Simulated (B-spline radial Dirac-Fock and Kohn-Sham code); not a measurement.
## X-ray form factors of protactinium in several charge states

These are calculated numbers from an atomic code on a B-spline grid; the model is configuration-average Dirac-Fock orbitals.

Configurations: Pa²⁰⁺ [Xe] 4f14 5d3; Pa²⁵⁺ [Kr] 4d10 4f14 5s2 5p4; Pa²⁶⁺ [Kr] 4d10 4f14 5s2 5p3; Pa²⁷⁺ [Kr] 4d10 4f14 5s2 5p2. The first column is f₀ of Pa²⁰⁺, the others are differences from it.

| s (Å⁻¹) | Pa²⁰⁺ | Δ Pa²⁵⁺ | Δ Pa²⁶⁺ | Δ Pa²⁷⁺ |
| --- | --- | --- | --- | --- |
| 0 | 71.000 | -5.000 | -6.000 | -7.000 |
| 0.1 | 70.146 | -4.739 | -5.696 | -6.654 |
| 0.2 | 67.711 | -4.020 | -4.856 | -5.696 |
| 0.3 | 64.033 | -3.012 | -3.673 | -4.341 |
| 0.4 | 59.570 | -1.929 | -2.392 | -2.865 |
| 0.5 | 54.788 | -0.966 | -1.239 | -1.523 |
| 0.7 | 45.657 | +0.193 | +0.189 | +0.178 |
| 0.9 | 38.149 | +0.379 | +0.464 | +0.548 |
| 1.1 | 32.264 | +0.137 | +0.195 | +0.255 |
| 1.4 | 25.557 | -0.144 | -0.162 | -0.179 |
